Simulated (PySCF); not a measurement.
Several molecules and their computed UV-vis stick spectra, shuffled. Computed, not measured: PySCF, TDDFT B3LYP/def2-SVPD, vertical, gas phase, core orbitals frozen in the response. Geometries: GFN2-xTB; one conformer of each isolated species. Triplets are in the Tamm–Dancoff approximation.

A. `CC1=C[C@H](C)N[SiH2]1`
B. `CC1=C[C@@H]([SiH3])NC1`
C. `COCC[C@@H](C)F`
D. `CO[C@H](C)CCF`

Lowest singlet levels (six at most, fewer where fewer were computed) with oscillator strengths:

1. 6.80 eV (f 0.023); 7.34 eV (f 0.009); 7.54 eV (f 0.013); 7.87 eV (f 0.005); 8.02 eV (f 0.028); 8.36 eV (f 0.003); T1 6.66 eV
2. 5.21 eV (f 0.059); 5.25 eV (f 0.006); 5.89 eV (f 0.000); 6.06 eV (f 0.008); 6.13 eV (f 0.006); 6.22 eV (f 0.063); T1 4.17 eV
3. 5.30 eV (f 0.030); 5.49 eV (f 0.010); 5.89 eV (f 0.004); 6.20 eV (f 0.005); 6.45 eV (f 0.036); 6.60 eV (f 0.016); T1 4.37 eV
4. 6.80 eV (f 0.004); 7.35 eV (f 0.012); 7.46 eV (f 0.019); 7.72 eV (f 0.019); 8.13 eV (f 0.016); 8.22 eV (f 0.001); T1 6.70 eV

Task: Match each spectrum to its molecule.

Result: 1 = C, 2 = B, 3 = A, 4 = D.
- A: S1 at 5.30 eV, HOMO→LUMO (95%); Löwdin shares by element: HOMO nitrogen 52%, carbon 16% or more, silicon 11% (atoms not listed hold the other 21%); LUMO carbon 57% or more, silicon 8% (atoms not listed hold the other 34%); HOMO -6.32 and LUMO -0.05 eV.
- B: S1 at 5.21 eV, HOMO→LUMO (80%), HOMO→LUMO+1 (11%); Löwdin shares by element: HOMO carbon 34% or more, nitrogen 32% (atoms not listed hold the other 35%); LUMO carbon 46% or more, silicon 13%, hydrogen 6% or more (atoms not listed hold the other 34%); HOMO -5.95 and LUMO 0.12 eV.
- C: S1 at 6.80 eV, HOMO→LUMO (93%); Löwdin shares by element: HOMO oxygen 59%, carbon 19% or more, hydrogen 5% or more (atoms not listed hold the other 17%); LUMO carbon 32% or more, hydrogen 14% or more (atoms not listed hold the other 54%); HOMO -7.30 and LUMO 0.49 eV.
- D: S1 at 6.80 eV, HOMO→LUMO (97%); Löwdin shares by element: HOMO oxygen 58%, carbon 25% or more (atoms not listed hold the other 17%); LUMO carbon 32% or more, hydrogen 14% or more (atoms not listed hold the other 54%); HOMO -7.28 and LUMO 0.46 eV.
A and B have S1 within 0.10 eV of each other; their strongest listed levels stand at 6.45 eV (f 0.036) and 6.22 eV (f 0.063).
C and D have S1 within 0.01 eV of each other; their strongest listed levels stand at 8.02 eV (f 0.028) and 7.46 eV (f 0.019).

Without π bonds the low states are Rydberg-like; a valence basis with one diffuse set may place them up to an eV too high.

Run times: 4 timed runs behind this (TDDFT B3LYP/def2-SVPD; inputs of 18 atoms) took 39 to 89 s of wall time each, on one thread of Arm Neoverse N1 or Arm Neoverse V2 (where recorded). Some hosts were shared with other jobs.
